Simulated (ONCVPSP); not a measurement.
astatine: excitation energies, all-electron against ONCV

| Item | Value |
| --- | --- |
| Element | At |
| Generator | ONCVPSP 4.0.1 |
| Type | optimised norm-conserving Vanderbilt (ONCV) |
| Functional | PBE |
| Relativity | scalar-relativistic |
| Frozen core | [Xe] 4f14 5d10 |
| Valence charge | 7 |
| Reference configuration | 6s2 6p5 |
| Partial waves | 6s: rc 1.65 bohr, ncon 4, nbas 8, qcut 3.1 1/bohr, 2 projectors, debl 2.9 Ha; 6p: rc 1.90 bohr, ncon 4, nbas 9, qcut 4.4 1/bohr, 1 projector |
| Local potential | polynomial inside 1.45 bohr (lpopt 5, dvloc0 6 Ha) |
| Core correction | none |

Energies are relative to the spin-unpolarised reference configuration 6s2 6p5; without spin polarisation the order of configurations can differ from experiment.

| valence configuration | charge | ΔE all-electron (eV) | error AE − PS (meV) |
| --- | --- | --- | --- |
| 6s2 6p4 | +1 | 10.485 | -4.1 |
| 6s2 6p3 | +2 | 29.187 | -15 |

Task: What are ΔE and the potential's error for 6s1 6p6?

Result: ΔE = 12.865 eV all-electron; the error (AE − PS) is +2.7 meV.

Task: What are ΔE and the potential's error for 6s2 6p2?

Result: ΔE = 56.815 eV all-electron; the error (AE − PS) is -38 meV.

Note: no bound ghost flagged; GHOST(+) flagged for s at 70.5 eV.

Run time: the ONCVPSP run behind this took 2.5 s (wall time) on one thread (processor not recorded).
